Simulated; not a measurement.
Starting geometry of a relaxation: H6O3Si3, drawn as O[Si]1(O)O[Si@@H]1[SiH3].

```xyz
12

O      0.8396    -0.5446    -1.0741
O      1.3566     1.9031     0.1823
O      3.0158    -0.4456     0.6854
Si    -0.3079    -1.1117     0.0731
Si     1.4615     0.1985     0.3485
Si    -2.2427    -0.0309    -0.1986
H      0.5180     2.1471     0.6489
H      3.5754    -0.1595    -0.0798
H     -0.2207    -2.5748     0.1898
H     -3.1690    -0.4075     0.8794
H     -2.0012     1.4188    -0.1558
H     -2.8254    -0.3929    -1.4990
```
Charge 0, spin multiplicity 1.

Calculation: PBE/def2-TZVP, restricted.

After 27 energy evaluations the energy has fallen by 54.1 kJ/mol and the intended bonds are there. The end point (C1): minimum.

Final geometry:
```xyz
12

O      0.8096    -0.3837    -1.2258
O      1.7932     1.7621     0.3647
O      3.0694    -0.5254     0.4028
Si    -0.3050    -1.0064    -0.0136
Si     1.5844     0.1348     0.1636
Si    -2.4760    -0.1174    -0.1560
H      1.0094     2.3144     0.2145
H      3.7348     0.0798     0.7691
H     -0.3543    -2.5069    -0.0084
H     -3.2675    -0.5819     1.0277
H     -2.4163     1.3788    -0.1335
H     -3.1815    -0.5482    -1.4052
```

Another start of this set ends 116.2 kJ/mol lower at this level (O[SiH2][SiH]1O[SiH2]O1; C1). Bonds are judged by distance (1.2 times the sum of covalent radii, 1.32 for bridging hydrogen, 1.5 where pieces are held stiffly; atoms across a flat four-ring of two O, N, S or halogen bridges, and doubly bridged s-block atoms, are not joined).
